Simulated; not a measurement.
Reactions of CH₇FOSi₂, SMILES `O[SiH](F)C[SiH3]`.

Computed with an electronic-structure code on PBE0-D4/def2-TZVP structures; ΔE is electronic, products minus reactants. CCSD(T)/CBS is the MP2 limit (def2-TZVPP, def2-QZVPP) plus CCSD(T) − MP2 in def2-TZVPP, frozen cores. This one scheme is used for every species. Functionals use def2-TZVPP. def2 core potentials past Kr. For As, Se, Sn outer-core shells are correlated without core-valence functions, which leaves a few kJ/mol of doubt a bond. Scalar relativity is left out up to krypton. One conformer a species, not always the lowest.

```json
{"reaction": "`O[SiH](F)C[SiH3]` + H₂S → `O[SiH](F)S` + `C[SiH3]`", "B2PLYP (kJ/mol)": "-57", "CCSD(T)/CBS(def2) (kJ/mol)": "-53"}
{"reaction": "`O[SiH](F)C[SiH3]` + H₂O → `OC[SiH](O)F` + SiH₄", "B2PLYP (kJ/mol)": "110", "CCSD(T)/CBS(def2) (kJ/mol)": "122"}
{"reaction": "`O[SiH](F)C[SiH3]` + `NB[SeH]` → `[SiH3]NB[SeH]` + `C[SiH](O)F`", "B2PLYP (kJ/mol)": "-44", "CCSD(T)/CBS(def2) (kJ/mol)": "-41"}
{"reaction": "`O[SiH](F)C[SiH3]` + `[F][AlH][SH]` → `[F][AlH][S][SiH3]` + `C[SiH](O)F`", "B2PLYP (kJ/mol)": "-59", "CCSD(T)/CBS(def2) (kJ/mol)": "-59"}
{"reaction": "`O[SiH](F)C[SiH3]` + `O[BH][AlH2]` → `[AlH2][BH]O[SiH3]` + `C[SiH](O)F`", "B2PLYP (kJ/mol)": "-84", "CCSD(T)/CBS(def2) (kJ/mol)": "-79"}
{"reaction": "`O[SiH](F)C[SiH3]` + `[BH2][AlH][OH]` → `[BH2][AlH][O][SiH3]` + `C[SiH](O)F`", "B2PLYP (kJ/mol)": "-112", "CCSD(T)/CBS(def2) (kJ/mol)": "-105"}
{"reaction": "`O[SiH](F)C[SiH3]` + `[OH][SnH3]` → `[SiH3]C[O][SnH3]` + `O[SiH2]F`", "B2PLYP (kJ/mol)": "121", "CCSD(T)/CBS(def2) (kJ/mol)": "126"}
{"reaction": "`O[SiH](F)C[SiH3]` + `[AsH3]` → `[SiH3]C[AsH2]` + `O[SiH2]F`", "B2PLYP (kJ/mol)": "41", "CCSD(T)/CBS(def2) (kJ/mol)": "42"}
{"reaction": "`O[SiH](F)C[SiH3]` + `[CH3][Al]([OH])[SiH3]` → `[CH3][Al]([SiH3])[O][SiH3]` + `C[SiH](O)F`", "B2PLYP (kJ/mol)": "-112", "CCSD(T)/CBS(def2) (kJ/mol)": "-106"}
{"reaction": "`O[SiH](F)C[SiH3]` + `C[SeH]` → `C[Se][SiH](O)F` + `C[SiH3]`", "B2PLYP (kJ/mol)": "-55", "CCSD(T)/CBS(def2) (kJ/mol)": "-56"}
```

Largest T1 diagnostic: 0.014, for `O[BH][AlH2]`.

Wall times of runs on species here (3 to 14 atoms): PBE0-D4/def2-TZVPP single point (25 runs), 0.2 to 5.5 s each; MP2/def2-QZVPP single point (18 runs), 3.4 to 50 s each; PBE0-D4/def2-TZVP relaxation (25 runs), 0.6 s to 3.7 min each; CCSD(T)/def2-TZVPP single point (25 runs), 0.3 s to 8.2 min each; PBE0-D4/def2-TZVP vibrational analysis (21 runs), 0.8 s to 3.5 min each; CCSD(T)/def2-QZVPP single point (6 runs), 1.4 s to 4.3 min each. They ran on 2 to 4 threads of various AMD EPYC, Arm Neoverse and Intel Xeon processors (where recorded). Some hosts were shared with other jobs. The program was a development build.
